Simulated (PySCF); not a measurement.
Species: C₂H₈INSi₂.
Structure used (PBE0-D3(BJ)/def2-SVP), in Å, numbered top down from 1:
```
atom  x, y, z in Å
C1     2.129    1.159   -0.210
N2     1.543    0.359    0.568
Si3    0.740   -1.143    0.226
I4     0.792   -1.690   -2.194
C5    -1.030   -1.018    0.792
Si6   -2.063    0.371    0.039
H7     2.221    1.000   -1.305
H8     2.586    2.086    0.183
H9     1.491   -2.223    0.919
H10   -1.000   -0.875    1.887
H11   -1.528   -1.983    0.600
H12   -2.169    0.206   -1.441
H13   -1.436    1.694    0.335
H14   -3.436    0.349    0.627
```

Computed, not measured: PySCF, PBE0-D3(BJ)/def2-SVP geometry optimisation, gas phase, def2 core potentials past Kr.

Take the most abundant isotopes and a rigid rotor. The values belong to one conformer with, in the numbering `[CH2:1]=[N:2][Si@H:3]([I:4])[CH2:5][SiH3:6]`, C1–N2–Si3–I4 -1°, N2–Si3–C5–Si6 58°.

(1) Give the principal moments of inertia and the rotational constants in MHz.

(2) Classify the top.

(3) Is it planar, by Δ = Ic − Ia − Ib?

(4) Where do the levels up to J = 4 lie, in MHz?

(5) Which types of transition are allowed, and where do some lines up to J = 5 fall?

(6) Estimate the classical rotational partition function at 25 K, 50 K and 100 K.

Results:

(1) Ia = 321.09, Ib = 644.42, Ic = 803.89 u·Å²; 505379 MHz·u·Å²/I gives A = 1574, B = 784.2, C = 628.7 MHz.

(2) An asymmetric top; Ray's κ = -0.671.

(3) Not planar: Δ = Ic − Ia − Ib = -161.62 u·Å². For a rigid frame Δ = −2 Σ m c², so Σ m c² = 80.81 u·Å² lies off the ab plane: 19.21 from hydrogen and 61.60 from heavier atoms. The atom farthest from that plane is 2.29 Å away.

(4) Above 0(0,0):
J = 1: 1(0,1) 1413, 1(1,1) 2203, 1(1,0) 2358
J = 2: 2(0,2) 4218, 2(1,2) 4873, 2(1,1) 5340, 2(2,1) 7709, 2(2,0) 7729
J = 3: 3(0,3) 8376, 3(1,3) 8866, 3(1,2) 9798, 3(2,2) 11947, 3(2,1) 12049, 3(3,1) 16297, 3(3,0) 16299
J = 4: 4(0,4) 13839, 4(1,4) 14170, 4(1,3) 15713, 4(2,3) 17583, 4(2,2) 17873, 4(3,2) 21986, 4(3,1) 21998, 4(4,1) 28025, 4(4,0) 28025
Those of J = 1 are B + C, A + C and A + B.

(5) The dipole components are |μa| = 0.97 D, |μb| = 0.64 D, |μc| = 0.01 D. Intensities carry the squares of the components, which stand as 1.00 : 0.44 : 0.00 (a : b : c). Some lines, for components of 0.1 D or more:

```json
{"type": "b", "branch": "Q", "J(Ka,Kc)": "2(1,1) ← 2(0,2)", "MHz": "1122", "lower level (cm⁻¹)": "0.141"}
{"type": "b", "branch": "Q", "J(Ka,Kc)": "3(1,2) ← 3(0,3)", "MHz": "1422", "lower level (cm⁻¹)": "0.279"}
{"type": "a", "branch": "Q", "J(Ka,Kc)": "4(1,3) ← 4(1,4)", "MHz": "1544", "lower level (cm⁻¹)": "0.473"}
{"type": "b", "branch": "R", "J(Ka,Kc)": "4(2,2) ← 3(3,1)", "MHz": "1576", "lower level (cm⁻¹)": "0.544"}
{"type": "b", "branch": "R", "J(Ka,Kc)": "2(0,2) ← 1(1,1)", "MHz": "2015", "lower level (cm⁻¹)": "0.073"}
{"type": "b", "branch": "Q", "J(Ka,Kc)": "4(2,2) ← 4(1,3)", "MHz": "2160", "lower level (cm⁻¹)": "0.524"}
{"type": "a", "branch": "Q", "J(Ka,Kc)": "5(1,4) ← 5(1,5)", "MHz": "2286", "lower level (cm⁻¹)": "0.693"}
{"type": "b", "branch": "Q", "J(Ka,Kc)": "5(1,4) ← 5(0,5)", "MHz": "2490", "lower level (cm⁻¹)": "0.686"}
{"type": "a", "branch": "R", "J(Ka,Kc)": "2(1,2) ← 1(1,1)", "MHz": "2670", "lower level (cm⁻¹)": "0.073"}
{"type": "b", "branch": "Q", "J(Ka,Kc)": "3(2,2) ← 3(1,3)", "MHz": "3081", "lower level (cm⁻¹)": "0.296"}
{"type": "b", "branch": "R", "J(Ka,Kc)": "5(2,3) ← 4(3,2)", "MHz": "3242", "lower level (cm⁻¹)": "0.733"}
{"type": "a", "branch": "R", "J(Ka,Kc)": "3(2,1) ← 2(2,0)", "MHz": "4320", "lower level (cm⁻¹)": "0.258"}
{"type": "b", "branch": "R", "J(Ka,Kc)": "3(1,3) ← 2(0,2)", "MHz": "4648", "lower level (cm⁻¹)": "0.141"}
{"type": "b", "branch": "R", "J(Ka,Kc)": "4(0,4) ← 3(1,3)", "MHz": "4973", "lower level (cm⁻¹)": "0.296"}
{"type": "a", "branch": "R", "J(Ka,Kc)": "4(2,3) ← 3(2,2)", "MHz": "5635", "lower level (cm⁻¹)": "0.399"}
{"type": "b", "branch": "Q", "J(Ka,Kc)": "4(4,0) ← 4(3,1)", "MHz": "6028", "lower level (cm⁻¹)": "0.734"}
{"type": "b", "branch": "Q", "J(Ka,Kc)": "4(4,1) ← 4(3,2)", "MHz": "6040", "lower level (cm⁻¹)": "0.733"}
{"type": "b", "branch": "R", "J(Ka,Kc)": "5(1,5) ← 4(0,4)", "MHz": "6932", "lower level (cm⁻¹)": "0.462"}
{"type": "a", "branch": "R", "J(Ka,Kc)": "5(2,4) ← 4(2,3)", "MHz": "7018", "lower level (cm⁻¹)": "0.586"}
{"type": "a", "branch": "R", "J(Ka,Kc)": "5(4,1) ← 4(4,0)", "MHz": "7112", "lower level (cm⁻¹)": "0.935"}
{"type": "a", "branch": "R", "J(Ka,Kc)": "5(2,3) ← 4(2,2)", "MHz": "7354", "lower level (cm⁻¹)": "0.596"}
{"type": "b", "branch": "Q", "J(Ka,Kc)": "5(5,0) ← 5(4,1)", "MHz": "7764", "lower level (cm⁻¹)": "1.172"}
{"type": "b", "branch": "R", "J(Ka,Kc)": "3(3,1) ← 2(2,0)", "MHz": "8568", "lower level (cm⁻¹)": "0.258"}
{"type": "b", "branch": "R", "J(Ka,Kc)": "4(3,1) ← 3(2,2)", "MHz": "10050", "lower level (cm⁻¹)": "0.399"}
{"type": "b", "branch": "R", "J(Ka,Kc)": "5(2,3) ← 4(1,4)", "MHz": "11058", "lower level (cm⁻¹)": "0.473"}
```

(6) Point group C1, symmetry number σ = 1; q = (√π/σ)·√((kT/h)³/(ABC)), k/h = 20836.6 MHz/K: 23900 at 25 K, 67700 at 50 K, 191000 at 100 K.

PBE0-D3(BJ)/def2-SVP frequencies: not computed here. Constants of a rigid frame at the computed geometry: no zero-point averaging, no centrifugal distortion. A rigid rotor knows nothing of internal rotation, which can split or shift real lines. Quadrupole hyperfine structure (14N, 127I) is left out.

Hardware: one thread, Arm Neoverse V2 (aarch64), shared host with 48 logical CPUs at a one-minute load of 7.5. Cost: 65 s of wall time, 0.58 GiB resident at most. These figures are those of the optimisation.
